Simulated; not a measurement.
## One elementary step

Start structure (GaNH6O2, singlet), relaxed at PBE0-D4/def2-TZVP:

```tsv
atom	x (Å)	y (Å)	z (Å)
Ga1	0.6440	-0.3393	-0.3938
H2	1.1430	-1.8211	-0.4603
O3	-0.0489	0.4599	-1.8751
O4	1.4140	0.8784	0.7260
H5	-1.5722	-1.2001	0.9891
N6	-1.2078	-0.3301	0.6213
H7	0.3024	1.3435	-1.9979
H8	2.2748	0.6228	1.0580
H9	-1.8641	0.0560	-0.0499
H10	-1.0852	0.3299	1.3828
```

The step: GaH₃O₂ ([OH][GaH][OH]) + NH₃ → GaNH₄O₂ ([NH2][Ga]([OH])[OH]) + H₂; bonds formed: H2–H5; dative contacts that become bonds: Ga1–N6; bonds broken: Ga1–H2, H5–N6. Program: an electronic-structure code. Basis: def2-TZVPP and def2-QZVPP. Cores are frozen in the correlated methods. Filled d shells of the heavier atoms are correlated. The def2 sets are not built for correlating such inner shells, so the correlated values are less sure here. Extrapolation: Hartree–Fock as exp(−7.88 √X), correlation as X^−2.97. Energies below are by CCSD(T) at an estimated basis limit (MP2 extrapolated from triple and quadruple zeta, plus CCSD(T) − MP2 in triple zeta).

Question: What are the electronic barrier and the energy of the step, from the start structure to the end structure? (An estimate is asked for; the value comes from the calculation.)

Answer: Computed: Barrier 48.33 kcal/mol; step energy 20.85 kcal/mol (uphill); reverse barrier, their difference, 27.48 kcal/mol. Barrier and step energy count from the start structure, the reverse barrier from the end structure.

The saddle point: One imaginary mode of 1310i cm⁻¹.
| pair | start (Å) | saddle (Å) | end (Å) |
| --- | --- | --- | --- |
| Ga1–N6 | 2.11 | 1.96 | 1.82 |
| H2–H5 | 3.14 | 1.00 | 0.75 |
| Ga1–H2 | 1.56 | 1.90 | 2.90 |
| H5–N6 | 1.01 | 1.40 | 3.12 |

Zero-point energy (harmonic, PBE0-D4): ZPE is 45.34 kcal/mol at the start and 41.10 kcal/mol at the saddle, so the barrier goes from 48.33 to 44.08 kcal/mol.

First-order rate constant out of the start structure at 298 K by transition-state theory, with harmonic vibrational free energies alone and no tunnelling: ΔA‡ = 44.19 kcal/mol, so k = (kB T/h) exp(−ΔA‡/kB T) ≈ 10^-20 s⁻¹ (an order of magnitude at best: rotation, the number of equivalent paths and anharmonicity are left out).

The T1 diagnostic stays at or below 0.014.

The step is the kind of exchange with an N–H group that builds nitride films in atomic layer and chemical vapour deposition.

Labels in which every atom is bracketed show which atoms are joined, not bond orders.

For scale, one of the runs: CCSD(T)/def2-TZVPP, 225 basis functions, launched by `dft run in.yaml --threads 4 --pin off --events-out ev --progress --plain --max-ram 9574MiB`. Time: 49 s of wall clock on 4 CPU threads of an AMD EPYC 9R45; the host was shared. Peak host memory: 3.9 GiB.
